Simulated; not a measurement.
A set of 12 reactions (ligand exchange), with CCSD(T)/CBS values in kJ/mol:

```
                                                                              reaction      ΔE
                                        `C[C](=N)[SnH3]` + H₂S → `[SH][SnH3]` + `CC=N`   -81.2
      `F[Si]1([SiH3])[O][GeH2]1` + `S[SiH2]S` → `[SiH3]S[SiH2]S` + `F[SiH]1[O][GeH2]1`   -60.1
                                         `C[O][Ge][Cl]` + HBr → `[Cl][Ge][Br]` + CH₃OH   -28.8
               `F[SiH]([SeH])O[SiH3]` + `CS[Si]O` → `CS[Si]O[SiH3]` + `O[SiH](F)[SeH]`     9.4
                 `[SH][Hf]([Cl])([Cl])[Cl]` + CH₃OH → `C[O][Hf]([Cl])([Cl])[Cl]` + H₂S   -65.7
                  `C[Si](O)(Br)O[SiH3]` + `N[AsH2]` → `N[AsH][SiH3]` + `C[Si](O)(O)Br`    80.4
                       `FBO[SiH2][SiH3]` + `O[SiH2]S` → `[SiH3][SiH2]O[SiH2]S` + `OBF`   -17.5
                                  `CCOB(O)O` + `[OH][GeH3]` → `OB(O)[O][GeH3]` + `CCO`    -6.7
   `[AlH2][B]([SiH3])O[SiH3]` + `N=C[SiH3]` → `[AlH2]/[N]=C\[SiH3]` + `[SiH3]BO[SiH3]`  -115.3
                    `OC(O)(F)O[SiH3]` + `[OH][GaH2]` → `[SiH3][O][GaH2]` + `OC(O)(O)F`   -14.0
`[SiH3][SnH2][SH]` + `[CH3][Al]([OH])[OH]` → `[CH3][Al]([OH])[O][SiH3]` + `[SH][SnH3]`   -77.7
                  `[NH2][Hf]([Cl])([Cl])[Cl]` + H₂S → `[SH][Hf]([Cl])([Cl])[Cl]` + NH₃   -19.7
```

Computed with an electronic-structure code on PBE0-D4/def2-TZVP structures; ΔE is electronic, products minus reactants. CCSD(T)/CBS adds triple-zeta CCSD(T) − MP2 to the extrapolated MP2 energy (def2 sets, frozen cores). This one scheme is used for every species. DFT in def2-TZVPP. def2 core potentials past Kr. For As, Br, Ga, Ge, Hf, Se, Sn outer-core shells are correlated without core-valence functions, which leaves a few kJ/mol of doubt a bond. Scalar relativity is left out up to krypton. One conformer a species, not always the lowest.

Problem. Give the mean, mean absolute and largest difference (level minus CCSD(T)/CBS, kJ/mol) for: PBE-D4, r2SCAN-D4, PBE0-D4, ωB97X-V, ωB97M-V, B2PLYP, PBE0, HF/def2-TZVPP, SCS-MP2/def2-TZVPP, CCSD(T)/def2-TZVPP, HF/def2-QZVPP, SCS-MP2/def2-QZVPP, HF/CBS(def2), MP2/CBS(def2). (Best estimate.)

Solution. The program gave:
| level | mean | mean absolute | largest |
| --- | --- | --- | --- |
| PBE-D4 | 1.5 | 7.3 | -22.3 |
| r2SCAN-D4 | -1.0 | 2.1 | -6.2 |
| PBE0-D4 | -0.3 | 5.5 | -14.4 |
| ωB97X-V | -0.2 | 2.6 | -7.6 |
| ωB97M-V | -1.0 | 2.0 | -5.8 |
| B2PLYP | -2.2 | 4.0 | -15.2 |
| PBE0 | -0.6 | 6.0 | -16.0 |
| HF/def2-TZVPP | -6.8 | 13.0 | -34.3 |
| SCS-MP2/def2-TZVPP | -2.3 | 5.2 | -13.7 |
| CCSD(T)/def2-TZVPP | -0.3 | 2.7 | -6.5 |
| HF/def2-QZVPP | -6.7 | 13.5 | -36.4 |
| SCS-MP2/def2-QZVPP | -2.2 | 4.4 | -12.5 |
| HF/CBS(def2) | -6.7 | 13.6 | -36.7 |
| MP2/CBS(def2) | -1.9 | 2.9 | -11.2 |

The largest T1 diagnostic in the set is 0.015, for `[AlH2]/[N]=C\[SiH3]` (customary mark 0.02).

CCSD(T)/CBS is a level of theory with its own doubt, and the functionals carry their triple-zeta basis error, so these figures describe this set and don't rank the functionals.

Wall-clock times of runs on species here (2 to 13 atoms): PBE-D4/def2-TZVPP single point (43 runs), 0.2 to 17 s each on 2 to 4 threads, plus one NVIDIA H100 GPU for 2 of the runs; r2SCAN-D4/def2-TZVPP single point (43 runs), 0.45 to 19 s each on 2 to 4 threads, plus one NVIDIA H100 GPU for 2 of the runs; wB97X-V/def2-TZVPP single point (43 runs), 0.45 to 34 s each on 2 to 4 threads, plus one NVIDIA H100 GPU for 2 of the runs; MP2/def2-QZVPP single point (35 runs), 4.4 to 40 s each on 2 to 4 threads, plus one NVIDIA H100 GPU for 4 of the runs; PBE0-D4/def2-TZVP relaxation (43 runs), 0.6 s to 2.9 min each on 2 to 4 threads, plus one NVIDIA H100 GPU for 4 of the runs; PBE0-D4/def2-TZVP vibrational analysis (33 runs), 2.9 s to 5.4 min each on 2 to 4 threads, plus one NVIDIA H100 GPU for one of the runs. They ran on various AMD EPYC, Arm Neoverse and Intel Xeon processors (where recorded). Some hosts and some GPUs were shared with other jobs. The program was a development build.
